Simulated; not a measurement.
Results of a calculation; reference values are marked as such.
All-electron atom: the lawrencium ion Lr4+ in [Rn] 5f12 7p1 (not the ground configuration).

Code: a radial shooting solver on a logarithmic mesh with Libxc functionals. Model: scalar-relativistic Kohn-Sham, r2SCAN, spin-polarised, spherical densities, finite nucleus; open shells are filled with parallel spins first (spin-orbit coupling, left out, can overturn this in heavy ions); meta-GGA in the generalised Kohn-Sham scheme; Fermi nuclear charge, rms radius 5.95 fm (estimated from 0.836 A^(1/3) + 0.57 fm).

Energy parts (eV):
total: -1020215.17
kinetic: 1268362.54
electron-nucleus: -2640565.76
Hartree: 367768.07
exchange-correlation: -15780.02

Orbitals (lengths in bohr, moments of r in powers of bohr; <r^-3> diverges for s and p1/2; r(max) is where P^2 peaks):
| orbital | occ. | eigenvalue (eV) | <1/r> | <r^-3> | r(max) | <r^2> |
|---|---|---|---|---|---|---|
| 1s up | 1 | -153963.9 | 153.0 | - | 0.006490 | 0.0001869 |
| 1s down | 1 | -153963.9 | 153.0 | - | 0.006490 | 0.0001869 |
| 2s up | 1 | -30211.85 | 36.17 | - | 0.04014 | 0.002747 |
| 2s down | 1 | -30211.84 | 36.17 | - | 0.04014 | 0.002747 |
| 2p up | 3 | -23937.82 | 27.99 | 78160 | 0.03566 | 0.002641 |
| 2p down | 3 | -23937.80 | 27.99 | 78160 | 0.03566 | 0.002641 |
| 3s up | 1 | -7952.662 | 13.15 | - | 0.1147 | 0.01766 |
| 3s down | 1 | -7952.136 | 13.15 | - | 0.1147 | 0.01766 |
| 3p up | 3 | -6249.655 | 10.91 | 19880 | 0.1205 | 0.01999 |
| 3p down | 3 | -6249.083 | 10.91 | 19880 | 0.1205 | 0.01999 |
| 3d up | 5 | -5021.977 | 9.949 | 1954 | 0.09927 | 0.01687 |
| 3d down | 5 | -5021.532 | 9.950 | 1955 | 0.09926 | 0.01687 |
| 4s up | 1 | -2204.227 | 5.761 | - | 0.2543 | 0.07964 |
| 4s down | 1 | -2203.981 | 5.760 | - | 0.2543 | 0.07966 |
| 4p up | 3 | -1649.383 | 4.897 | 5550 | 0.2774 | 0.09632 |
| 4p down | 3 | -1649.241 | 4.896 | 5548 | 0.2774 | 0.09633 |
| 4d up | 5 | -1179.148 | 4.406 | 508.7 | 0.2799 | 0.1041 |
| 4d down | 5 | -1178.955 | 4.405 | 508.5 | 0.2799 | 0.1041 |
| 4f up | 7 | -713.8190 | 4.059 | 117.9 | 0.2388 | 0.09724 |
| 4f down | 7 | -713.3835 | 4.059 | 117.8 | 0.2389 | 0.09722 |
| 5s up | 1 | -560.2905 | 2.669 | - | 0.5156 | 0.3222 |
| 5s down | 1 | -558.9381 | 2.673 | - | 0.5152 | 0.3216 |
| 5p up | 3 | -381.8492 | 2.254 | 1451 | 0.5792 | 0.4180 |
| 5p down | 3 | -380.0453 | 2.258 | 1457 | 0.5787 | 0.4172 |
| 5d up | 5 | -217.6420 | 1.909 | 114.2 | 0.6420 | 0.5538 |
| 5d down | 5 | -215.5957 | 1.911 | 114.6 | 0.6413 | 0.5535 |
| 5f up | 7 | -66.0462 | 1.416 | 16.28 | 0.7512 | 1.008 |
| 5f down | 5 | -64.1114 | 1.412 | 16.20 | 0.7514 | 1.019 |
| 6s up | 1 | -123.9078 | 1.171 | - | 1.061 | 1.458 |
| 6s down | 1 | -122.5016 | 1.163 | - | 1.064 | 1.474 |
| 6p up | 3 | -78.8465 | 0.9252 | 259.2 | 1.274 | 2.198 |
| 6p down | 3 | -78.0200 | 0.9189 | 254.1 | 1.279 | 2.215 |
| 7p up | 1 | -29.0198 | 0.3938 | 46.79 | 2.998 | 11.12 |

The highest occupied level is 7p up at -29.020 eV. Summed over all electrons, <r^2> = 51.61 bohr^2, which gives a Langevin (diamagnetic) susceptibility term of -40.9 x 10^-6 cm^3/mol. The spin density at the nucleus is 4.99 e/bohr^3 (1s -1.06, 2s -0.89, 3s -25.58, 4s 34.23, 5s -79.78, 6s 78.07). Spin moment in Bohr magnetons: 3.

Run time: the calculation behind this took 0.33 s (wall time) on one thread (processor not recorded).
